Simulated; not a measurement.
**Energy profile**

The step: GaH₃O ([OH][GaH2]) + CH₄O ([CH3][OH]) → CH₅GaO ([CH3][O][GaH2]) + H₂O (still joined by a long Ga–O bond); bonds formed: O2–H5; dative contacts that become bonds: Ga1–O6; bonds broken: H5–O6; bonds weakened to dative contacts: Ga1–O2 (atoms numbered as in the saddle structure below).

```
11
angstrom
Ga -0.8665 -0.4516 -1.0918
O 0.4354 -1.7739 -0.3681
H -0.6501 -0.2953 -2.6295
H -2.1841 -0.4961 -0.2568
H 0.8132 -0.6956 -0.0178
O 0.5202 0.5080 -0.0835
C 0.2718 1.2010 1.1181
H 1.0275 -2.1908 -0.9985
H -0.4216 0.6592 1.7725
H 1.2124 1.3527 1.6549
H -0.1582 2.1824 0.9004
```

Electronic energies by CCSD(T) at an estimated basis limit (MP2 extrapolated from triple and quadruple zeta, plus CCSD(T) − MP2 in triple zeta), on PBE0-D4/def2-TZVP structures; CH$_{7}$GaO$_{2}$, closed shell; no counterpoise correction. Program: an electronic-structure code. Basis: def2-TZVPP and def2-QZVPP. Cores are frozen in the correlated methods. Filled d shells of the heavier atoms are correlated. The def2 sets are not built for correlating such inner shells, so the correlated values are less sure here. Extrapolation: Hartree–Fock as exp(−7.88 √X), correlation as X^−2.97.

Give the profile in eV, counted from the separated reactants. (An estimate is asked for; the value comes from the calculation.)

The calculation gives:
```csv
point,eV
"separated: GaH$_{3}$O (linked as [OH][GaH2]; Ga1, O2, H3, H4, H8; singlet) + CH$_{4}$O (linked as [CH3][OH]; H5, O6, C7, H9, H10, H11; singlet)",0.000
start structure,-0.787
saddle,-0.409
end structure,-0.645
"separated: CH$_{5}$GaO (linked as [CH3][O][GaH2]; Ga1, H3, H4, O6, C7, H9, H10, H11; singlet) + H$_{2}$O (O2, H5, H8; singlet)",-0.005
```
The saddle lies below the separated reactants: the barrier is submerged.

No T1 diagnostic of these runs exceeds 0.016.

For scale, one of the runs: CCSD(T)/def2-TZVPP, 239 basis functions, launched by `dft run in.yaml --threads 8 --pin off --events-out ev --progress --plain --max-ram 19148MiB`. Time: 58 s of wall clock on 8 CPU threads of an Intel Xeon Platinum 8488C; the host was shared. Peak host memory: 4.8 GiB.
